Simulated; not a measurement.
The multiplicity was assumed; other spin states weren't computed.

These are the program with PBE0-D3(BJ)/def2-SVP values and carry that method's errors. No frequencies were computed at this level.

Input:
```yaml
crystal:
  periodic: [false, false, false]
  atoms:
    - { symbol: B, position_ang: [2.543409, 0.000128, 0.776688] }
    - { symbol: B, position_ang: [2.057794, 1.49516, 0.775187] }
    - { symbol: B, position_ang: [0.786407, 2.419468, 0.774852] }
    - { symbol: B, position_ang: [-0.78547, 2.419916, 0.774862] }
    - { symbol: B, position_ang: [-2.057264, 1.496097, 0.775842] }
    - { symbol: B, position_ang: [-2.543151, 0.001174, 0.777423] }
    - { symbol: B, position_ang: [-2.057569, -1.493777, 0.778693] }
    - { symbol: B, position_ang: [-0.786105, -2.418076, 0.77902] }
    - { symbol: B, position_ang: [0.785778, -2.418406, 0.77927] }
    - { symbol: B, position_ang: [2.057595, -1.494767, 0.778241] }
    - { symbol: B, position_ang: [2.418823, 0.784724, -0.777825] }
    - { symbol: B, position_ang: [1.495021, 2.056534, -0.778957] }
    - { symbol: B, position_ang: [0.000212, 2.542675, -0.779435] }
    - { symbol: B, position_ang: [-1.494802, 2.057259, -0.778663] }
    - { symbol: B, position_ang: [-2.419016, 0.785762, -0.777162] }
    - { symbol: B, position_ang: [-2.419183, -0.78616, -0.775894] }
    - { symbol: B, position_ang: [-1.495288, -2.057834, -0.774994] }
    - { symbol: B, position_ang: [-0.000458, -2.543982, -0.774722] }
    - { symbol: B, position_ang: [1.494575, -2.058594, -0.775644] }
    - { symbol: B, position_ang: [2.418793, -0.787202, -0.776681] }
basis:
  gaussian: { orbitals: def2-svp }
hamiltonian:
  xc: pbe0
  dispersion: d3bj
relax:
  max_steps: 150
  f_tol: 0.02
scf:
  lower_state_search: light
```

Output:

```
Functional definition: PBE0
3299 factors; integrals over basis functions are off by at most 3.2e-4 eV
mean field evaluation 1: about -13473.1145 eV, gradient 6.9e1 eV
mean field evaluation 2: about -13462.1920 eV, gradient 9.4e1 eV
mean field evaluation 4: about -13488.4379 eV, gradient 2.1e0 eV
mean field evaluation 8: about -13489.1391 eV, gradient 5.4e-1 eV
mean field evaluation 16: about -13489.1403 eV, gradient 3.7e-4 eV
mean field -13489.14032386 eV, -495.7167636343 hartree, gradient 8.3e-5 eV, S^2 0.000000; 0 other end points of the search recorded, 0 dependent functions left out
reference -13489.14035905 eV, -495.7167649275 hartree; 50, 50 occupied and 230, 230 virtual orbitals, 3299 factors
relax step   1: F+E_penalty+E_count = -13490.02228684 eV  Δ(F+E_penalty+E_count) = +0.000e0 eV  max|allowed force component| = 6.960e-1 eV/Å  Δτ_max = 0.0000 Å  (35 SCF iters, accepted)
these checks for a lower state are left out or cut short: starts, cluster_reference, orbital_swaps, neighbouring_geometries, increment
3299 factors; integrals over basis functions are off by at most 3.2e-4 eV
mean field -13489.72053368 eV, -495.7380859518 hartree, gradient 2.8e-5 eV, S^2 0.000000; 0 other end points of the search recorded, 0 dependent functions left out
reference -13489.72056906 eV, -495.7380872518 hartree; 50, 50 occupied and 230, 230 virtual orbitals, 3299 factors
relax step   2: F+E_penalty+E_count = -13490.58028416 eV  Δ(F+E_penalty+E_count) = -5.580e-1 eV  max|allowed force component| = 3.856e-1 eV/Å  Δτ_max = 0.0510 Å  (37 SCF iters, accepted)
these checks for a lower state are left out or cut short: starts, cluster_reference, orbital_swaps, neighbouring_geometries, increment
3299 factors; integrals over basis functions are off by at most 3.2e-4 eV
mean field evaluation 32: about -13489.8249 eV, gradient 9.4e-6 eV
mean field -13489.82489151 eV, -495.7419210313 hartree, gradient 2.9e-5 eV, S^2 0.000000; 0 other end points of the search recorded, 0 dependent functions left out
reference -13489.82492700 eV, -495.7419223354 hartree; 50, 50 occupied and 230, 230 virtual orbitals, 3299 factors
relax step   3: F+E_penalty+E_count = -13490.67445609 eV  Δ(F+E_penalty+E_count) = -9.417e-2 eV  max|allowed force component| = 8.788e-2 eV/Å  Δτ_max = 0.0258 Å  (38 SCF iters, accepted)
these checks for a lower state are left out or cut short: starts, cluster_reference, orbital_swaps, neighbouring_geometries, increment
3299 factors; integrals over basis functions are off by at most 3.2e-4 eV
mean field -13489.82716131 eV, -495.7420044447 hartree, gradient 2.9e-5 eV, S^2 0.000000; 0 other end points of the search recorded, 0 dependent functions left out
reference -13489.82719680 eV, -495.7420057491 hartree; 50, 50 occupied and 230, 230 virtual orbitals, 3299 factors
relax step   4: F+E_penalty+E_count = -13490.67690787 eV  Δ(F+E_penalty+E_count) = -2.452e-3 eV  max|allowed force component| = 1.682e-3 eV/Å  Δτ_max = 0.0030 Å  (39 SCF iters, accepted)
3299 factors; integrals over basis functions are off by at most 3.2e-4 eV
mean field evaluation 64: about -13489.8272 eV, gradient 5.7e-5 eV
mean field -13489.82716131 eV, -495.7420044447 hartree, gradient 2.9e-5 eV, S^2 0.000000; 1 other end points of the search recorded, 0 dependent functions left out
reference -13489.82719680 eV, -495.7420057491 hartree; 50, 50 occupied and 230, 230 virtual orbitals, 3299 factors
Total energy: -13490.67694336 eV, -495.7732333592 hartree
Atom 0 at     2.614703     0.000235     0.750739 Å, force    -0.001312     0.000107    -0.001446 eV/Å
Atom 1 at     2.115614     1.537339     0.749161 Å, force    -0.000698     0.000034    -0.001217 eV/Å
Atom 2 at     0.808671     2.488229     0.748036 Å, force    -0.000443    -0.001134    -0.001263 eV/Å
Atom 3 at    -0.807588     2.488527     0.748265 Å, force     0.000440    -0.001274    -0.001284 eV/Å
Atom 4 at    -2.114803     1.538008     0.749778 Å, force     0.000595     0.000147    -0.001208 eV/Å
Atom 5 at    -2.614522     0.001111     0.751482 Å, force     0.001424     0.000133    -0.001486 eV/Å
Atom 6 at    -2.115354    -1.535955     0.752524 Å, force     0.000726    -0.000297    -0.001301 eV/Å
Atom 7 at    -0.808450    -2.486915     0.752701 Å, force     0.000344     0.001266    -0.001234 eV/Å
Atom 8 at     0.807806    -2.487156     0.752474 Å, force    -0.000400     0.001227    -0.001268 eV/Å
Atom 9 at     2.115051    -1.536675     0.751920 Å, force    -0.000699    -0.000215    -0.001497 eV/Å
Atom 10 at     2.487759     0.807053    -0.751431 Å, force    -0.001188    -0.000650     0.001105 eV/Å
Atom 11 at     1.537278     2.114290    -0.752938 Å, force     0.000054    -0.000632     0.001251 eV/Å
Atom 12 at     0.000347     2.613909    -0.753449 Å, force     0.000130    -0.001281     0.001682 eV/Å
Atom 13 at    -1.536737     2.114802    -0.752490 Å, force    -0.000257    -0.000814     0.001178 eV/Å
Atom 14 at    -2.487668     0.807875    -0.750724 Å, force     0.001228    -0.000290     0.001199 eV/Å
Atom 15 at    -2.487975    -0.808378    -0.749281 Å, force     0.001270     0.000355     0.001254 eV/Å
Atom 16 at    -1.537466    -2.115608    -0.748722 Å, force    -0.000228     0.000715     0.001223 eV/Å
Atom 17 at    -0.000559    -2.615267    -0.748773 Å, force     0.000118     0.001361     0.001571 eV/Å
Atom 18 at     1.536524    -2.116108    -0.749176 Å, force     0.000007     0.000555     0.001458 eV/Å
Atom 19 at     2.487470    -0.809216    -0.749994 Å, force    -0.001111     0.000688     0.001282 eV/Å
Dipole moment:     0.000001    -0.000002    -0.000000 e Å
```

Cost: about 7 core-minutes (a rough figure).
